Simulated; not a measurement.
No+, configuration [Rn] 5f14 7s1 (the NIST ground configuration).

All-electron calculation, Dirac Kohn-Sham, BLYP, spin-unpolarised, spherical densities, finite nucleus; Fermi nuclear charge, rms radius 5.9 fm (estimated from 0.836 A^(1/3) + 0.57 fm). Program: a radial shooting solver on a logarithmic mesh with Libxc functionals.

Energy parts (eV):
| part | energy |
|---|---|
| total | -1000316.42 |
| kinetic | 1306523.41 |
| electron-nucleus | -2658007.37 |
| Hartree | 367076.07 |
| exchange-correlation | -15908.53 |

Orbitals (lengths in bohr, moments of r in powers of bohr; <r^-3> diverges for s and p1/2):
orbital,occ.,eigenvalue (eV),<r^-3>,<r^4>,<1/r>,small-component weight
1s1/2,2,-149485.6,-,1.108e-07,149.4,1.63e-01
2s1/2,2,-29084.73,-,0.00001418,38.79,3.92e-02
2p1/2,2,-28199.97,-,7.778e-06,38.92,3.96e-02
2p3/2,4,-21712.48,51770,0.00001798,25.71,3.18e-02
3s1/2,2,-7575.484,-,0.0005041,13.91,1.37e-02
3p1/2,2,-7158.359,-,0.0004170,13.85,1.37e-02
3p3/2,4,-5623.811,13450,0.0007647,10.34,1.14e-02
3d3/2,4,-4967.771,2419,0.0004707,10.24,1.13e-02
3d5/2,6,-4677.658,1739,0.0005549,9.623,1.07e-02
4s1/2,2,-2041.733,-,0.009743,5.964,5.16e-03
4p1/2,2,-1845.305,-,0.009626,5.863,5.07e-03
4p3/2,4,-1425.048,3756,0.01641,4.662,4.18e-03
4d3/2,4,-1115.554,648.4,0.01623,4.491,3.96e-03
4d5/2,6,-1041.849,451.6,0.01863,4.271,3.76e-03
4f5/2,6,-633.9354,118.3,0.01690,4.038,3.42e-03
4f7/2,8,-613.2188,109.0,0.01804,3.956,3.34e-03
5s1/2,2,-476.0843,-,0.1556,2.719,1.82e-03
5p1/2,2,-393.6314,-,0.1777,2.609,1.72e-03
5p3/2,4,-282.8373,982.5,0.3085,2.144,1.37e-03
5d3/2,4,-162.3280,146.3,0.4674,1.924,1.15e-03
5d5/2,6,-146.0807,99.62,0.5493,1.833,1.07e-03
5f5/2,6,-13.7561,14.13,4.211,1.302,5.83e-04
5f7/2,8,-11.4213,12.44,5.470,1.254,5.47e-04
6s1/2,2,-70.1052,-,3.905,1.120,4.35e-04
6p1/2,2,-45.4743,-,6.407,0.9913,3.46e-04
6p3/2,4,-28.9878,131.2,14.91,0.7818,2.26e-04
6d3/2,0,-6.4382,5.895,208.7,0.4413,6.62e-05
6d5/2,0,-5.8341,3.500,283.2,0.4052,5.47e-05
7s1/2,1,-9.8681,-,260.2,0.3664,4.87e-05
7p1/2,0,-6.1633,-,669.7,0.2888,2.97e-05
7p3/2,0,-4.9389,10.74,1288,0.2429,2.25e-05

The highest occupied level is 7s1/2 at -9.868 eV. The density falls to 0.001 e/bohr^3 at r = 4.30 bohr. Summed over all electrons, <r^2> = 65.33 bohr^2, which gives a Langevin (diamagnetic) susceptibility term of -51.7 x 10^-6 cm^3/mol.

Time and hardware: the run behind this took 0.23 s of wall time on one thread (processor not recorded).
